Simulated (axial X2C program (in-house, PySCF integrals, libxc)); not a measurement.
## Worked dissociation energy of LrB: BLYP, spin-free

Calculated with an axial X2C code built on PySCF integrals. Spin-free means the one-electron spin-free X2C Hamiltonian. Basis: Lr dyall-cv3z [15s16p12d8f4g], B dyall-v3z [7s6p2d1f] (cores contracted in-house); Gaussian nuclei, density fitting, unrestricted open shells. Masses: Lr 262.110 u, B 11.009 u.

Molecular state: M_S = 1, Λ = 0 (beyond evenly filled blocks: π+α, π-α).

* E(Lr) (2M_S = 1, M_L = 0): -37558.432997 hartree
* E(B) (2M_S = 1, M_L = 0): -24.660679 hartree
* E(LrB) at Re: -37583.180660 hartree
* ωe: 436.6 cm⁻¹
* ωexe: 2.78 cm⁻¹

(1) Work out De and D0.

One determinant describes the state; a PBE0 search over occupations chose it and may have missed a lower one. Dissociation energies refer to the lowest single-determinant-based atoms at the same level and basis. Other states lie close and PBE0, whose exact exchange favours high spin, may order them wrongly; the determinant shown need not be the ground state. The nearest other spin-free determinant of the search, M_S = 1, Λ = 1, lies 0.45 eV up at the distance of the search.

Each atomic determinant is the lowest at this level and need not be a pure term. Totals compare only within one Hamiltonian and basis.

Answers

(1) De = -37558.432997 + (-24.660679) − (-37583.180660) = 0.08698 hartree = 2.367 eV. The zero-point energy is ωe/2 − ωexe/4 = 218 cm⁻¹ = 0.027 eV, so D0 = 2.340 eV.

Time and hardware: the calculation behind this (2 atoms in its input) took 8 s on 2 threads of Intel Xeon Platinum 8375C (Ice Lake). The host was shared with other jobs.
